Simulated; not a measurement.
Results of a calculation; reference values are marked as such.
Es+, configuration [Xe] 4f14 5d10 5f11 6s1.5 6p6 7s1 7p0.5 (fractional occupations, a model configuration).

Code: a radial shooting solver on a logarithmic mesh with Libxc functionals. Model: scalar-relativistic Kohn-Sham, BLYP, spin-polarised, spherical densities, finite nucleus; open shells are filled with parallel spins first (spin-orbit coupling, left out, can overturn this in heavy ions); Fermi nuclear charge, rms radius 5.85 fm (estimated from 0.836 A^(1/3) + 0.57 fm).

Energy parts (eV):
total: -919598.02
kinetic: 1117505.36
electron-nucleus: -2360190.56
Hartree: 337811.43
exchange-correlation: -14724.24

Orbitals (lengths in bohr, moments of r in powers of bohr; <r^-3> diverges for s and p1/2):
| orbital | occ. | eigenvalue (eV) | <r^4> | <r^-3> | <r^2> | <r> |
|---|---|---|---|---|---|---|
| 1s up | 1 | -139008.4 | 1.312e-07 | - | 0.0002114 | 0.01220 |
| 1s down | 1 | -139008.4 | 1.312e-07 | - | 0.0002114 | 0.01220 |
| 2s up | 1 | -26760.46 | 0.00001728 | - | 0.003125 | 0.05115 |
| 2s down | 1 | -26760.41 | 0.00001728 | - | 0.003125 | 0.05115 |
| 2p up | 3 | -21615.64 | 0.00001706 | 65340 | 0.002916 | 0.04872 |
| 2p down | 3 | -21615.60 | 0.00001706 | 65340 | 0.002916 | 0.04872 |
| 3s up | 1 | -6918.877 | 0.0006077 | - | 0.02005 | 0.1322 |
| 3s down | 1 | -6918.438 | 0.0006076 | - | 0.02005 | 0.1322 |
| 3p up | 3 | -5514.424 | 0.0007701 | 16320 | 0.02219 | 0.1382 |
| 3p down | 3 | -5513.960 | 0.0007701 | 16320 | 0.02218 | 0.1382 |
| 3d up | 5 | -4429.257 | 0.0006014 | 1686 | 0.01860 | 0.1262 |
| 3d down | 5 | -4428.884 | 0.0006013 | 1686 | 0.01860 | 0.1262 |
| 4s up | 1 | -1842.118 | 0.01183 | - | 0.09108 | 0.2841 |
| 4s down | 1 | -1841.807 | 0.01183 | - | 0.09108 | 0.2841 |
| 4p up | 3 | -1384.668 | 0.01710 | 4460 | 0.1086 | 0.3093 |
| 4p down | 3 | -1384.398 | 0.01710 | 4459 | 0.1086 | 0.3093 |
| 4d up | 5 | -971.4438 | 0.02105 | 426.0 | 0.1175 | 0.3197 |
| 4d down | 5 | -971.1419 | 0.02103 | 426.0 | 0.1174 | 0.3197 |
| 4f up | 7 | -550.8592 | 0.02165 | 98.00 | 0.1117 | 0.3101 |
| 4f down | 7 | -550.4131 | 0.02162 | 98.00 | 0.1117 | 0.3100 |
| 5s up | 1 | -429.0961 | 0.1948 | - | 0.3736 | 0.5781 |
| 5s down | 1 | -427.7756 | 0.1939 | - | 0.3728 | 0.5775 |
| 5p up | 3 | -282.9760 | 0.3301 | 1140 | 0.4819 | 0.6553 |
| 5p down | 3 | -281.3076 | 0.3284 | 1145 | 0.4806 | 0.6544 |
| 5d up | 5 | -142.4552 | 0.6407 | 91.09 | 0.6529 | 0.7583 |
| 5d down | 5 | -140.4797 | 0.6381 | 91.56 | 0.6511 | 0.7571 |
| 6s up | 1 | -68.7428 | 4.682 | - | 1.802 | 1.270 |
| 6s down | 0.5 | -66.7547 | 4.787 | - | 1.820 | 1.276 |
| 6p up | 3 | -34.6974 | 12.85 | 173.6 | 2.908 | 1.606 |
| 6p down | 3 | -33.2099 | 13.33 | 168.6 | 2.959 | 1.619 |
| 5f up | 7 | -15.3312 | 5.447 | 10.72 | 1.560 | 1.126 |
| 5f down | 4 | -13.3076 | 6.049 | 10.60 | 1.616 | 1.141 |
| 7s up | 1 | -11.0876 | 241.3 | - | 12.77 | 3.377 |
| 7s down | 0 | -10.2276 | 250.6 | - | 12.95 | 3.398 |
| 7p up | 0.5 | -6.1757 | 851.2 | 16.71 | 23.86 | 4.612 |

The highest occupied level is 7p up at -6.176 eV. The configuration is held as typed, so some empty levels lie below it. The spin density at the nucleus is 1838 e/bohr^3 (1s 5, 2s -0, 3s -13, 4s 13, 5s -46, 6s 1540, 7s 339). The electron density at the nucleus is 1.256e+07 e/bohr^3 (large components only).

Timing: the run behind this took 0.49 s of wall time on one thread (processor not recorded).
